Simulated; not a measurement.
The numbers below are computed, except where a source is named.
Ionisation of Ac2+, [Rn] 7s1, to Ac3+, [Rn], under several functionals. Scalar-relativistic Kohn-Sham, spin-unpolarised, spherical densities, finite nucleus; a radial shooting solver on a logarithmic mesh with Libxc functionals.

functional                                        E(Ac2+) (hartree)  Exc (hartree)  IE (eV)  -e(HOMO) (eV)  <r> HOMO (bohr)  IE error (eV)
BLYP                                                    -25692.0545      -445.4127   17.629         14.693            3.702         +0.193
exchange-only PBE                                       -25685.4375      -438.7712   17.085         14.096            3.768         -0.351
BP86                                                    -25693.4759      -446.8481   17.558         14.856            3.681         +0.122
LDA (Slater exchange, Perdew-Zunger correlation)        -25677.8298      -431.3072   17.764         14.964            3.670         +0.328
TASK exchange with Perdew-Wang LDA correlation          -25691.6553      -441.3588   15.376         13.724            3.829         -2.060
exchange-only LDA                                       -25668.5100      -421.9144   16.814         13.993            3.730         -0.622
OLYP                                                    -25699.3415      -453.0088   17.412         14.284            3.748         -0.024
RPBE                                                    -25691.5203      -444.9176   17.464         14.504            3.727         +0.028
AM05                                                    -25678.4159      -431.9059   17.403         14.623            3.690         -0.033

NIST Atomic Spectra Database: 17.44 eV (semi-empirical). Closest: OLYP. The Delta-SCF values span 2.39 eV, the total energies 30.83 hartree. The highest occupied level is 7s. Spin polarisation and multiplet splitting are left out, so open shells lie too high by an amount that depends on their filling.

Beside tabulated values, note that spin-unpolarised runs miss the spin-polarisation part of the exchange energy of open shells, and scalar-relativistic runs lack spin-orbit coupling.

Run times: 18 timed runs behind this needed 0.22 to 0.34 s of wall time each (median 0.28 s), on one thread (processor not recorded).
